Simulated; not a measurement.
Question: Coherent X-ray form factor from a spherical all-electron density. Method: Dirac Kohn-Sham, RPBE, spin-unpolarised, spherical densities, finite nucleus; Fermi nuclear charge, rms radius of each element as measured or else 0.836 A^(1/3) + 0.57 fm; computed with a radial shooting solver on a logarithmic mesh with Libxc functionals.

sin(theta)/lambda (1/angstrom)  f0 (electrons)
0.05                                    74.652
0.1                                     73.632
0.15                                    71.999
0.2                                     69.850
0.25                                    67.301
0.3                                     64.476
0.4                                     58.477
0.5                                     52.639
0.6                                     47.407
0.8                                     39.088
1                                       32.890
1.25                                    26.812
1.5                                     22.112
2                                       16.386

The species is in the configuration that NIST lists as its ground one. Which atom or ion scatters so?

Answer: The francium ion Fr12+, [Xe] 4f14 5d7. Extrapolating in s^2 from the first two rows gives f0(0) = 75.0, near the electron count 75; among species with that count, the fall with angle is slower the higher Z, and the table is that of Z = 87; from so few rows the species is fixed only to a neighbour or two.

The calculation behind this took 0.21 s (wall time) on one thread of Arm Neoverse N1. The host was shared with other jobs, which can slow a run.
